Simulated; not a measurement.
Program: an electronic-structure code. Geometries: PBE0-D4/def2-TZVP. ΔE: electronic, gas phase. CCSD(T)/CBS is the MP2 limit (def2-TZVPP, def2-QZVPP) plus CCSD(T) − MP2 in def2-TZVPP, frozen cores. DFT in def2-TZVPP. For Se outer-core shells are correlated without core-valence functions, which leaves a few kJ/mol of doubt a bond. Scalar relativity is left out up to krypton. Each species was taken in one conformer, which may not be the lowest.

`C[CH2][Al]([CH3])[Cl]` + `O=C[SeH]` → `CC(=O)[SeH]` + `[CH3][Al]([CH3])[Cl]`  (formal exchange of groups at a C–C bond)

Task: Is it downhill or uphill in electronic energy at CCSD(T)/CBS, and by how much? (Estimate.)

Result: the program gave: Downhill: ΔE = -50.3 kJ/mol.

Task: What do these levels give: BLYP-D4, RPA@PBE/def2-TZVPP, HF/def2-SVP, CCSD(T)/def2-SVP, CCSD(T)/def2-TZVPP, MP2/CBS(def2)? (Best estimate.)

Result: Computed: BLYP-D4 -47.0, RPA@PBE/def2-TZVPP -43.3, HF/def2-SVP -48.5, CCSD(T)/def2-SVP -43.9, CCSD(T)/def2-TZVPP -48.6, MP2/CBS(def2) -52.8 kJ/mol.

Largest T1 diagnostic among the species: 0.015.

From BLYP to BHLYP (50 % exact exchange), in def2-TZVPP and without D4, ΔE moves by −4.5 kJ/mol. Leaving LDA and LC-ωPBE aside and taking each functional with its dispersion term where it has one, the values, not all of them listed here, spread over 6.8 kJ/mol, from B97M-V to revPBE-D4. LDA lies −5.3 kJ/mol from PBE without D4.

Wall-clock times of runs on species here (5 to 13 atoms): BLYP-D4/def2-TZVPP single point (4 runs), 1.3 to 3.4 s each; PBE0-D4/def2-TZVP vibrational analysis (4 runs), 69 s to 3.2 min each. They ran on 2 to 4 threads of various AMD EPYC and Arm Neoverse processors (where recorded). Some hosts were shared, so the times are rough. The program was a development build.
